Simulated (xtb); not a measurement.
CH₄N, charge -1, singlet, at a GFN2-xTB geometry.

Here is a job for xtb.
```
$ xtb mol.xyz --gfn 2 --chrg -1 --gbsa chcl3 --json

# file mol.xyz
6

C      0.03918329     0.57726037     0.02256172
N      0.01386466    -0.79320152     0.08399166
H     -0.98685864     1.16240067     0.02218520
H     -0.49443487    -1.14362403    -0.75261679
H      0.57583997     0.97766943     0.90352376
H      0.57330122     1.09240237    -0.89640406
```

**Question.** What does this run give for the HOMO-LUMO gap, total energy, partial charges in atom order?

**Answer.** 
- HOMO-LUMO gap: 8.65 eV
- total energy: -7.2871 Eh
- partial charges in atom order: C1 0.12, N2 -0.76, H3 -0.15, H4 0.00, H5 -0.06, H6 -0.15
